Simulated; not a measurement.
Reaction (substitution at a C–Sn bond): `C[CH](C)[SnH2][CH](C)C` + `O[SiH]` → `CC(C)O[SiH]` + `C[CH](C)[SnH3]`

Program: an electronic-structure code. Geometries: PBE0-D4/def2-TZVP. ΔE: electronic, gas phase. CCSD(T)/CBS is the MP2 limit (def2-TZVPP, def2-QZVPP) plus CCSD(T) − MP2 in def2-TZVPP, frozen cores. This one scheme is used for every species. DFT in def2-TZVPP. B3LYP here is the variant with VWN-RPA as its local correlation; programs differ in this. HSE06 is defined as in plane-wave codes. def2 core potentials past Kr. For Sn outer-core shells are correlated without core-valence functions, which leaves a few kJ/mol of doubt a bond. One conformer a species, not always the lowest.

```
      level  ΔE (kcal/mol)  difference from CCSD(T)/CBS
     PBE-D4            7.0                         -2.9
  r2SCAN-D4            6.1                         -3.8
   B3LYP-D4            6.0                         -3.9
 r2SCAN0-D4            6.3                         -3.6
   HSE06-D4            7.0                         -2.9
    ωB97X-V            6.0                         -3.9
    ωB97M-V            6.9                         -3.0
       BLYP            4.6                         -5.3
      HSE06            6.1                         -3.8
  CAM-B3LYP            3.7                         -6.2
CCSD(T)/CBS            9.9                            0
```

Largest T1 diagnostic among the species: 0.016.

Leaving LDA and LC-ωPBE aside and taking each functional with its dispersion term where it has one, the values, not all of them listed here, spread over 3.8 kcal/mol, from B97M-V to PBE-QIDH. LDA lies −1.9 kcal/mol from PBE without D4. In def2-TZVPP, CCSD(T) changes the Hartree–Fock value by +6.3 kcal/mol (the triples alone add +0.5 kcal/mol) and MP2 changes it by +8.8 kcal/mol.

CCSD(T)/CBS has its own doubt, a few kJ/mol and more with outer-core shells, so smaller differences from it don't rank the levels.

Wall times of runs on species here (4 to 23 atoms): LC-wPBE/def2-TZVPP single point (4 runs), 0.4 to 3 s each on 4 threads, plus one NVIDIA H100 GPU for one of the runs; r2SCAN-D4/def2-TZVPP single point (4 runs), 0.8 to 5.5 s each on 4 threads, plus one NVIDIA H100 GPU for one of the runs; CCSD(T)/def2-QZVPP single point, 8.5 s on 4 threads; PBE0-D4/def2-TZVP vibrational analysis (3 runs), 6 s to 3.2 min each on 4 threads. They ran on various AMD EPYC and Arm Neoverse processors. The hosts and some GPUs were shared, so the times are rough. The program was a development build.
